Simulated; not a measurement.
```yaml
crystal:
  periodic: [false, false, false]
  atoms:
    - {symbol: Ga, position_ang: [-1.535376, -1.539411, 1.219894]}
    - {symbol: Ga, position_ang: [1.772247, -1.761061, -1.812144]}
    - {symbol: Ga, position_ang: [-1.776411, 1.768348, -1.814834]}
    - {symbol: Ga, position_ang: [1.534824, 1.538546, 1.222203]}
    - {symbol: As, position_ang: [-2.746065, 0.030781, -0.255598]}
    - {symbol: As, position_ang: [0.043040, -2.743536, -0.252222]}
    - {symbol: As, position_ang: [-0.003987, 0.002322, 2.437171]}
    - {symbol: As, position_ang: [2.749627, -0.038075, -0.242644]}
    - {symbol: As, position_ang: [-0.035840, 2.740710, -0.260402]}
    - {symbol: H, position_ang: [-2.405953, -2.414016, 2.159962]}
    - {symbol: H, position_ang: [0.952639, -0.935518, -2.840229]}
    - {symbol: H, position_ang: [2.858000, -2.847314, -2.020219]}
    - {symbol: H, position_ang: [-2.863943, 2.856491, -2.003115]}
    - {symbol: H, position_ang: [-0.964732, 0.953277, -2.857145]}
    - {symbol: H, position_ang: [2.401849, 2.415351, 2.163521]}
    - {symbol: H, position_ang: [-3.656840, -0.857728, -1.066694]}
    - {symbol: H, position_ang: [-3.801385, 0.638858, 0.635779]}
    - {symbol: H, position_ang: [-0.839747, -3.660141, -1.062811]}
    - {symbol: H, position_ang: [0.657739, -3.794473, 0.639755]}
    - {symbol: H, position_ang: [0.799384, -0.799421, 3.430108]}
    - {symbol: H, position_ang: [-0.815695, 0.810347, 3.418197]}
    - {symbol: H, position_ang: [3.791788, -0.656452, 0.656804]}
    - {symbol: H, position_ang: [3.674203, 0.844380, -1.044187]}
    - {symbol: H, position_ang: [-0.642537, 3.801422, 0.625366]}
    - {symbol: H, position_ang: [0.853161, 3.646313, -1.076508]}
basis:
  gaussian: {orbitals: def2-TZVP, initial_orbitals: start.molden}
total_charge: 1
hamiltonian: {xc: pbe0, dispersion: d4}
scf: {omitted_lower_state_checks: [starts]}
output: {orbitals: {seedname: orbitals}}
```

The file start.molden holds the orbitals of an earlier run on this structure, at another level or in another basis.

```sh
$ dft run in.yaml --threads 4 --pin off --events-out ev --progress --plain --max-ram 6963MiB
```

Question: Does this run fit into the memory that it is given?

Answer: No. It has 528 basis functions, and the program plans for 10 GiB where 7 GiB are given.

The PBE0-D4/def2-TZVP single point behind this (25 atoms in its input) lasted 25 s of wall time on 4 threads of Arm Neoverse V1. The host was shared, and the program was a development build.
